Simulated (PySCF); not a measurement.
PBE against CAM-B3LYP for molecules with a metal or metalloid centre: dipole moment.

Values in D, from PySCF. Where two bases are given, the first is that of PBE. CAM-B3LYP is a level with its own limits.

```csv
system,basis,PBE,CAM-B3LYP,PBE − CAM-B3LYP
Al(Br)2(Me) singlet,def2-TZVP,1.85,1.93,-0.08
Si(Cl)(SeH)3 singlet,def2-TZVP,1.75,1.88,-0.13
Sn(Et)(OH)2(NH2) singlet,def2-TZVP,1.73,1.83,-0.10
CC(C)c1ccccc1[SiH3] singlet,def2-SVP,0.88,0.81,0.08
COC(=O)[SiH2]CC#N singlet,def2-TZVP,4.76,4.68,0.07
N#C[SiH2][SiH2]c1cccs1 singlet,def2-TZVP,4.89,4.95,-0.06
Bc1ccc(O)cc1 singlet,def2-TZVP,2.89,2.37,0.52
N#CC[SiH2]c1ccco1 singlet,def2-TZVP,3.35,3.40,-0.05
CC(C)(C)[SiH2][SiH2]B(O)O singlet,def2-SVP,1.79,1.78,0.00
F[Si](F)(F)[SiH2]C[SiH3] singlet,def2-TZVP,3.60,3.79,-0.19
O=C[SiH2]B(O)O singlet,def2-TZVP,0.65,1.01,-0.36
```

Problem. What do these rows say about the size and sign of the difference from CAM-B3LYP?

Solution. The mean difference from CAM-B3LYP is -0.03 D (median -0.06) and the mean absolute one 0.15 D (median 0.08); PBE lies above in 4 and below in 7 of 11 cases. It is closest for CC(C)(C)[SiH2][SiH2]B(O)O singlet (0.00), N#CC[SiH2]c1ccco1 singlet (-0.05), N#C[SiH2][SiH2]c1cccs1 singlet (-0.06) and furthest off for Bc1ccc(O)cc1 singlet (0.52), O=C[SiH2]B(O)O singlet (-0.36), F[Si](F)(F)[SiH2]C[SiH3] singlet (-0.19).
